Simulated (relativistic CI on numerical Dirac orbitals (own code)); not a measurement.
Ts LXI: sensitivity of the levels to the model

Base calculation: Dirac-Coulomb-Breit CI, orbitals from a KLI potential per configuration, model QED (radiative potential, 1s self-energy scaled to tabulated hydrogen-like ionisation energies up to Z = 110 and extrapolated), unscaled Slater integrals.

Configuration list (outside the closed core [Ar] 3d10): 4s²4p⁶4d¹⁰4f¹¹, 4s²4p⁶4d⁹4f¹², 4s²4p⁶4d⁸4f¹³, 4s²4p⁶4d¹⁰4f¹⁰5s, 4s²4p⁶4d¹⁰4f⁹5s², 4s²4p⁵4d¹⁰4f¹², 4s²4p⁶4d¹⁰4f¹⁰5p, 4s²4p⁶4d¹⁰4f⁹5s5p, 4s²4p⁶4d⁹4f¹¹5s, 4s²4p⁶4d⁹4f¹⁰5s², 4s²4p⁶4d⁸4f¹²5s, 4s²4p⁴4d¹⁰4f¹³, 4s²4p⁶4d¹⁰4f⁹5p², 4s4p⁶4d¹⁰4f¹², 4s²4p⁵4d⁹4f¹³, 4s²4p⁶4d¹⁰4f¹⁰6s, 4p⁶4d¹⁰4f¹³, 4s4p⁶4d⁹4f¹³, 4s4p⁵4d¹⁰4f¹³, 4s4p⁶4d¹⁰4f¹¹5s, 4p⁶4d¹⁰4f¹²5s, 4p⁶4d¹⁰4f¹²5p, 4p⁶4d¹⁰4f¹¹5s². Levels of other configurations are missing.

Variants: (1) one mean potential for all configurations; (2) only the first configuration. Shifts of the energy above 4s²4p⁶4d¹⁰4f¹¹ ⁴I°15/2, in eV, for the lowest level and the first level of each name with at least 55 % of one term (blank where a level changes its place among those of its configuration and J or its character, or is not in the variant):

```
                 Level     Base    Δ(1)    Δ(2)
4s²4p⁶4d¹⁰4f¹¹ ⁴I°15/2    0.000   0.000   0.000
 4s²4p⁶4d¹⁰4f¹¹ ²D°5/2   19.232  -0.025  +0.847
4s²4p⁶4d¹⁰4f¹¹ ⁴I°13/2   47.742  +0.030  -0.025
 4s²4p⁶4d¹⁰4f¹¹ ⁴F°7/2   56.197  +0.018  +0.360
 4s²4p⁶4d¹⁰4f¹¹ ⁴G°9/2   60.409  +0.014  +0.377
 4s²4p⁶4d¹⁰4f¹¹ ²P°1/2   63.302  +0.009  +0.884
4s²4p⁶4d¹⁰4f¹¹ ²I°13/2   63.998  +0.011  +0.234
4s²4p⁶4d¹⁰4f¹¹ ²L°17/2   65.971  +0.010  -0.126
 4s²4p⁶4d¹⁰4f¹¹ ⁴D°7/2   67.896  +0.006  +0.578
 4s²4p⁶4d¹⁰4f¹¹ ²G°7/2   80.548  -0.010  +0.666
4s²4p⁶4d¹⁰4f¹¹ ⁴I°11/2   98.815  +0.056  +0.066
4s²4p⁶4d¹⁰4f¹¹ ²K°13/2  108.985  +0.045  +0.096
4s²4p⁶4d¹⁰4f¹¹ ²L°15/2  113.598  +0.041  -0.089
 4s²4p⁶4d¹⁰4f¹¹ ⁴D°1/2  116.491  +0.035  +0.686
  4s²4p⁶4d⁹4f¹² ⁴K17/2  548.521  -0.472        
  4s²4p⁶4d⁹4f¹² ⁴H13/2  551.332  -0.472        
  4s²4p⁶4d⁹4f¹² ⁴I15/2  558.201  -0.472
```

At this charge energies of transitions that change n are usually good to better than 1 %, and those within a shell (Δn = 0) to a few per cent.

Ionisation energy from the two ground configurations alone: base 3874.58 eV.

LS names give the leading component of a level, which can be under half, so a name can repeat, a term be missing and a line seem to break the LS rules.

Cost: 3 timed runs behind this took 0.08 to 11 s of wall time each, on one thread (processor not recorded).
